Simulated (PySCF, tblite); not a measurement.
Isomers of C2H5F3SSi. Calculated harmonic vibrations of the isolated species, GFN2-xTB (tblite), most abundant isotopes, no scaling. The method is semi-empirical: single wavenumbers can be off by several per cent or more. Modes of hydrogen on silicon and sulfur can be 10 to 20 % off. One conformer each.

Electronic energies: PBE0/pcSseg-1 single points on the GFN2-xTB geometries (PySCF, gas phase).

```
             SMILES  electronic energy, lowest = 0 (kcal/mol)
     CSC[Si](F)(F)F                                       0.0
   CS[SiH2]C(F)(F)F                                     108.1
   FCC(F)(F)[SiH2]S                                     115.7
C[Si@@H](S)C(F)(F)F                                      92.4
```

Task: How do GFN2-xTB zero-point energies change the relative energies?

Result: 
| SMILES | ZPE (kcal/mol) | of it from modes above 1550 cm⁻¹ | electronic (kcal/mol) | with ZPE, lowest = 0 (kcal/mol) | lowest mode (cm⁻¹) | rings |
| --- | --- | --- | --- | --- | --- | --- |
| CSC[Si](F)(F)F | 46.1 | 21.6 | 0.0 | 0.0 | 7 | 0 |
| C[Si@@H](S)C(F)(F)F | 41.9 | 19.8 | 92.4 | 88.2 | 25 | 0 |
| CS[SiH2]C(F)(F)F | 42.6 | 19.8 | 108.1 | 104.6 | 25 | 0 |
| FCC(F)(F)[SiH2]S | 41.4 | 18.8 | 115.7 | 110.9 | 45 | 0 |

The zero-point energies span 4.7 kcal/mol, from `FCC(F)(F)[SiH2]S` to `CSC[Si](F)(F)F`. The order is unchanged.

Task: And how do the electronic energies of GFN2-xTB itself compare?

Result: `CSC[Si](F)(F)F` 0.0; `C[Si@@H](S)C(F)(F)F` 90.4; `CS[SiH2]C(F)(F)F` 90.9; `FCC(F)(F)[SiH2]S` 89.9 kcal/mol, lowest = 0. Against the energies above, taken from the same isomer `CSC[Si](F)(F)F`, the largest difference is 25.8 kcal/mol.

Wall time of the runs with 12 atoms in the input: PBE0/pcSseg-1 NMR shielding in PySCF (4 runs), 23 to 77 s each. They ran on one thread of various Arm Neoverse and Intel Xeon processors. The times give a sense of scale. The hosts were shared, so the times are rough.
